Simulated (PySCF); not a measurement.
**`O=C[C@@H](B(O)O)[C@@H]1CS1`, C4H7BO3S**

Molfile (atoms numbered from 1):
```
C4H7BO3S
     RDKit          3D

 16 16  0  0  0  0  0  0  0  0999 V2000
   -2.0305   -1.7846    1.1191 O   0  0  0  0  0  0  0  0  0  0  0  0
   -1.0010   -1.1771    1.0146 C   0  0  0  0  0  0  0  0  0  0  0  0
   -0.4224   -0.6865   -0.2774 C   0  0  1  0  0  0  0  0  0  0  0  0
   -0.9410    0.8573   -0.4712 B   0  0  0  0  0  0  0  0  0  0  0  0
   -1.5673    1.2779   -1.5842 O   0  0  0  0  0  0  0  0  0  0  0  0
   -0.7465    1.7163    0.5425 O   0  0  0  0  0  0  0  0  0  0  0  0
    1.0862   -0.7775   -0.2737 C   0  0  2  0  0  0  0  0  0  0  0  0
    1.9030    0.1427    0.5518 C   0  0  0  0  0  0  0  0  0  0  0  0
    2.0110    0.4610   -1.2173 S   0  0  0  0  0  0  0  0  0  0  0  0
   -0.4052   -0.8927    1.9022 H   0  0  0  0  0  0  0  0  0  0  0  0
   -0.8225   -1.3002   -1.0915 H   0  0  0  0  0  0  0  0  0  0  0  0
   -1.6905    0.6668   -2.3079 H   0  0  0  0  0  0  0  0  0  0  0  0
   -1.0591    2.6074    0.3758 H   0  0  0  0  0  0  0  0  0  0  0  0
    1.4734   -1.7831   -0.4119 H   0  0  0  0  0  0  0  0  0  0  0  0
    2.8131   -0.2299    1.0029 H   0  0  0  0  0  0  0  0  0  0  0  0
    1.3919    0.9113    1.1147 H   0  0  0  0  0  0  0  0  0  0  0  0
  1  2  2  0
  2  3  1  0
  3  4  1  0
  4  5  1  0
  4  6  1  0
  3  7  1  0
  7  8  1  0
  8  9  1  0
  9  7  1  0
  2 10  1  0
  3 11  1  6
  5 12  1  0
  6 13  1  0
  7 14  1  6
  8 15  1  0
  8 16  1  0
M  END
```

Computed, not measured: GIAO B97-2/pcSseg-1 magnetisability, rotational g tensor and spin-rotation constants, non-relativistic, gas phase (PySCF 2.14.0). Geometry: GFN2-xTB.

(1) Give the nuclear spin-rotation constants along the inertial axes (H = +C I·J) beside the isotropic shieldings.

## Answers

(1) Rotational constants 1.7841, 1.1127, 0.8605 GHz. A star marks the isotopologue with that one atom substituted, in its own axes.
```
atom  isotope  Caa (kHz)  Cbb (kHz)  Ccc (kHz)  mean (kHz)  σ (ppm)
  B4      11B      0.333      0.304      0.227       0.288     78.8
 H10       1H     -0.108     -0.059      0.056      -0.037     22.0
 H11       1H     -0.213     -0.124      0.044      -0.098     29.1
 H12       1H     -0.244     -0.127      0.046      -0.108     27.7
 H13       1H     -0.240      0.027     -0.078      -0.097     28.0
 H14       1H     -0.178     -0.023     -0.049      -0.083     28.9
 H15       1H     -0.125     -0.030     -0.074      -0.076     29.2
 H16       1H     -0.141     -0.087     -0.010      -0.079     28.4
  O1     17O*     -1.828     -0.226     -0.485      -0.846   -333.8
  C2     13C*      0.809      0.364      0.414       0.529    -15.7
  C3     13C*      0.369      0.217      0.179       0.255    128.5
  O5     17O*     -0.196     -0.142     -0.201      -0.180    204.3
  C7     13C*      0.303      0.150      0.157       0.203    154.5
  C8     13C*      0.235      0.140      0.178       0.184    159.5
  S9     33S*      0.298      0.113      0.170       0.194    717.2
```
For the geometry as given, no vibrational averaging.

Run time: the PySCF run behind this (16 atoms in its input) took 78 s of wall time on one thread of Arm Neoverse N1, with a peak memory of 0.86 GiB. The host was shared with other jobs, which can slow a run.
